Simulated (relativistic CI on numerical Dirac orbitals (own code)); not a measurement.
## Electric-dipole lines of Bh43+

These numbers are calculated, not measured: Dirac-Coulomb-Breit CI, KLI orbitals optimised for each configuration, a model potential for QED, unscaled Slater integrals (own radial code, finite nucleus).

Configurations in the expansion (outside the closed core [Kr] 4d10): 4f14 5s2 5p2, 4f14 5s 5p3, 4f14 5s2 5p 5d, 4f14 5p4, 4f14 5s2 5d2, 4f14 5s2 5p 5f, 4f14 5s 5p2 5d, 4f14 5s2 5p 5g, 4f14 5s2 5f2, 4f14 5s 5p2 5f, 4f14 5p2 5d2, 4f12 5s2 5p4, 4f14 5s2 5d 5f, 4f14 5s 5p2 5g, 4f14 5p3 5d, 4f14 5s 5p 5d2. Levels of other configurations are missing.

| λ vac (nm) | Lower | Upper | A (s⁻¹) | log gf | S velocity/length |
| --- | --- | --- | --- | --- | --- |
| 3.3741 | 4f14 5s2 5p 5d 3F°_2 [6] | 4f14 5s2 5d2 3F_2 [72] | 4.31e+12 | 0.57 | 1.01 |
| 3.4296 | 4f14 5s 5p3 3D°_1 [5] | 4f14 5s 5p2 5d 3F_2 [49] | 4.24e+12 | 0.57 | 1.00 |
| 3.4307 | 4f14 5s 5p2 5d 3D_2 [13] | 4f14 5s 5p 5d2 3D°_2 [108] | 7.45e+12 | 0.82 | 0.94 |
| 3.4357 | 4f14 5s2 5p2 3P_0 [1] | 4f14 5s2 5p 5d 3D°_1 [7] | 6.28e+12 | 0.52 | 1.01 |
| 3.4376 | 4f14 5s2 5p2 3P_1 [2] | 4f14 5s2 5p 5d 3P°_1 [25] | 3.97e+12 | 0.32 | 1.02 |
| 3.4441 | 4f14 5s2 5p 5d 3P°_2 [8] | 4f14 5s2 5d2 3P_2 [76] | 3.74e+12 | 0.52 | 1.00 |
| 3.4502 | 4f14 5s 5p3 3P°_2 [4] | 4f14 5s 5p2 5d 3D_2 [44] | 4.67e+12 | 0.62 | 1.01 |
| 3.4506 | 4f14 5s 5p2 5d 3D_3 [15] | 4f14 5s 5p 5d2 3P°_2 [124] | 4.64e+12 | 0.62 | 0.89 |
| 3.4565 | 4f14 5s2 5p2 3P_1 [2] | 4f14 5s2 5p 5d 3D°_2 [22] | 2.32e+12 | 0.32 | 1.01 |
| 3.4601 | 4f14 5s2 5p 5d 3F°_3 [9] | 4f14 5s2 5d2 1G_4 [75] | 4.44e+12 | 0.86 | 1.00 |
| 3.4614 | 4f14 5s 5p3 3D°_1 [5] | 4f14 5s 5p2 5d 3D_1 [47] | 5.59e+12 | 0.48 | 1.01 |
| 3.4630 | 4f14 5s 5p2 5d 3D_3 [15] | 4f14 5s 5p 5d2 3F°_4 [123] | 4.96e+12 | 0.90 | 0.96 |
| 3.4645 | 4f14 5s 5p3 3P°_2 [4] | 4f14 5s 5p2 5d 3D_3 [42] | 3.88e+12 | 0.69 | 1.01 |
| 3.4656 | 4f14 5s 5p3 3D°_3 [16] | 4f14 5s 5p2 5d 3F_4 [125] | 3.43e+12 | 0.74 | 1.00 |
| 3.4712 | 4f14 5s2 5p2 1D_2 [3] | 4f14 5s2 5p 5d 3F°_3 [24] | 4.09e+12 | 0.71 | 1.01 |
| 3.4742 | 4f14 5s 5p2 5d 3D_3 [15] | 4f14 5s 5p 5d2 5D°_3 [122] | 4.96e+12 | 0.80 | 0.94 |
| 3.4769 | 4f14 5s 5p2 5d 3F_2 [17] | 4f14 5s 5p 5d2 3G°_3 [126] | 4.72e+12 | 0.78 | 0.95 |
| 3.4823 | 4f14 5s2 5p 5d 3F°_3 [9] | 4f14 5s2 5d2 3F_3 [74] | 2.69e+12 | 0.53 | 1.00 |
| 3.4898 | 4f14 5s2 5p2 1D_2 [3] | 4f14 5s2 5p 5d 3D°_2 [22] | 3.01e+12 | 0.44 | 1.02 |
| 3.4930 | 4f14 5s2 5p 5f 3G_3 [26] | 4f14 5s2 5d 5f 3H°_4 [195] | 5.03e+12 | 0.92 | 0.93 |
| 3.5136 | 4f14 5s2 5p 5d 3D°_1 [7] | 4f14 5s2 5d2 3F_2 [72] | 5.37e+12 | 0.70 | 1.00 |
| 3.9926 | 4f14 5s2 5p 5d 3F°_3 [9] | 4f14 5s 5p2 5d 1F_3 [69] | 1.91e+12 | 0.50 | 1.00 |
| 3.9942 | 4f14 5s2 5p 5d 3F°_4 [27] | 4f14 5s 5p2 5d 3F_4 [176] | 3.15e+12 | 0.83 | 1.00 |
| 4.0145 | 4f14 5s2 5p 5d 3F°_2 [6] | 4f14 5s 5p2 5d 3G_3 [46] | 2.95e+12 | 0.70 | 1.00 |
| 4.0147 | 4f14 5s2 5p 5d 3F°_3 [24] | 4f14 5s 5p2 5d 3F_3 [133] | 3.74e+12 | 0.80 | 1.00 |
| 4.0154 | 4f14 5s2 5p2 3P_1 [2] | 4f14 5s 5p3 3P°_1 [19] | 2.29e+12 | 0.22 | 1.01 |
| 4.0371 | 4f14 5s2 5p2 1D_2 [3] | 4f14 5s 5p3 3S°_1 [21] | 2.53e+12 | 0.27 | 1.01 |
| 4.0459 | 4f14 5s2 5p 5d 3D°_1 [7] | 4f14 5s 5p2 5d 3F_2 [49] | 3.42e+12 | 0.62 | 0.99 |
| 4.0494 | 4f14 5s2 5p2 1D_2 [3] | 4f14 5s 5p3 1D°_2 [20] | 3.10e+12 | 0.58 | 1.00 |
| 4.0973 | 4f14 5s2 5p 5d 3F°_3 [9] | 4f14 5s 5p2 5d 3F_4 [63] | 1.46e+12 | 0.52 | 1.01 |
| 4.1202 | 4f14 5s2 5p 5d 3P°_2 [8] | 4f14 5s 5p2 5d 3D_3 [61] | 2.55e+12 | 0.66 | 0.99 |
| 4.1432 | 4f14 5s2 5p2 3P_2 [10] | 4f14 5s 5p3 3P°_2 [64] | 2.46e+12 | 0.50 | 1.01 |
| 5.4353 | 4f14 5s2 5p 5d 3F°_2 [6] | 4f14 5s2 5p 5f 3G_3 [26] | 1.01e+12 | 0.49 | 0.99 |
| 5.4835 | 4f14 5s2 5p 5d 3F°_3 [24] | 4f14 5s2 5p 5f 3G_4 [90] | 1.58e+12 | 0.81 | 0.97 |
| 6.0019 | 4f14 5s2 5p 5d 3F°_4 [27] | 4f14 5s2 5p 5f 3G_5 [92] | 1.10e+12 | 0.82 | 0.97 |
| 6.0693 | 4f14 5s2 5p 5d 3D°_3 [32] | 4f14 5s2 5p 5f 1G_4 [99] | 2.08e+12 | 1.01 | 0.97 |
| 6.1609 | 4f14 5s 5p3 3D°_3 [16] | 4f14 5s 5p2 5d 3F_4 [63] | 9.50e+11 | 0.69 | 0.99 |
| 6.1703 | 4f14 5s2 5p2 3P_2 [10] | 4f14 5s2 5p 5d 3D°_3 [32] | 1.61e+12 | 0.81 | 0.99 |
| 6.2273 | 4f14 5s2 5p 5d 3P°_2 [8] | 4f14 5s2 5p 5f 3D_3 [31] | 8.45e+11 | 0.54 | 0.99 |
| 6.2343 | 4f14 5s 5p2 5d 3D_3 [15] | 4f14 5s 5p2 5f 3F°_4 [60] | 7.80e+11 | 0.61 | 0.90 |
| 6.2469 | 4f14 5s2 5p 5d 3F°_3 [9] | 4f14 5s2 5p 5f 3G_4 [30] | 7.55e+11 | 0.60 | 0.99 |
| 6.2977 | 4f14 5s 5p3 1D°_2 [20] | 4f14 5s 5p2 5d 1F_3 [69] | 1.20e+12 | 0.70 | 0.98 |
| 6.3449 | 4f14 5s2 5p2 3P_1 [2] | 4f14 5s2 5p 5d 3P°_2 [8] | 7.66e+11 | 0.36 | 0.99 |
| 6.3652 | 4f14 5s 5p3 3P°_2 [4] | 4f14 5s 5p2 5d 3D_3 [15] | 6.54e+11 | 0.44 | 0.99 |
| 6.4402 | 4f14 5s2 5p2 1D_2 [3] | 4f14 5s2 5p 5d 3F°_3 [9] | 6.69e+11 | 0.46 | 1.00 |

Terms are leading LS components. Brackets give the number of a level in order of energy, since labels repeat. The list gives strong lines, with weight on those to low levels, among the lowest 200 of 684 levels, so that lines to higher ones, which can be the strongest, are missing. Levels whose partners in the same complex of configurations lie outside the list can be far off, and so can their lines. Rates are taken at the computed energies, electric ones in the length gauge. A velocity-to-length ratio far from 1 marks an uncertain rate.

At this charge energies of transitions that change n are usually good to better than 1 %, and those within a shell (Δn = 0) to a few per cent.

(1) From the table, what is the radiative lifetime of 4f14 5s2 5d2 3F_2?

Answers

(1) The listed rates from this level add up to about 9.68e+12 s⁻¹, 99 % of its decay; with all channels τ = 1.02e-13 s.

LS names give the leading component of a level, which can be under half, so a name can repeat, a term be missing and a line seem to break the LS rules.

Run time: the run behind this took 2.2 s on one thread (processor not recorded).
